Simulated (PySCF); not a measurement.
2,2-difluorooxete (C₃H₂F₂O), SMILES FC1(F)C=CO1.

Coordinates come from a B3LYP-D3(BJ)/def2-SVP optimisation.

All values below come from TDA-PBE/def2-SVPD in PySCF 2.14.0.

Vertical excitations.  State labels are in the subgroup Cs.

```tsv
state	symmetry	energy (eV)	λ (nm)	f	main pairs
S1	A'	5.81	213	0.087	HOMO→LUMO 87 %
S2	A"	6.56	189	0.011	HOMO→LUMO+1 100 %
S3	A"	6.77	183	0.003	HOMO→LUMO+2 98 %
S4	A"	7.03	176	0.003	HOMO−1→LUMO 91 %
S5	A"	7.16	173	0.006	HOMO→LUMO+3 91 %
S6	A"	7.74	160	0.000	HOMO→LUMO+4 99 %
S7	A"	8.18	152	0.001	HOMO−3→LUMO 96 %
S8	A'	8.22	151	0.038	HOMO−2→LUMO 69 %, HOMO−4→LUMO 19 %
S9	A'	8.33	149	0.007	HOMO→LUMO+5 94 %
S10	A"	8.52	146	0.000	HOMO→LUMO+6 78 %, HOMO→LUMO+7 20 %
T1	A'	3.64	341	0	HOMO→LUMO 98 %
T2	A"	6.47	192	0	HOMO→LUMO+1 99 %
T3	A"	6.64	187	0	HOMO→LUMO+2 88 %
T4	A"	6.71	185	0	HOMO−1→LUMO 89 %
```
Triplets are in the Tamm–Dancoff approximation.
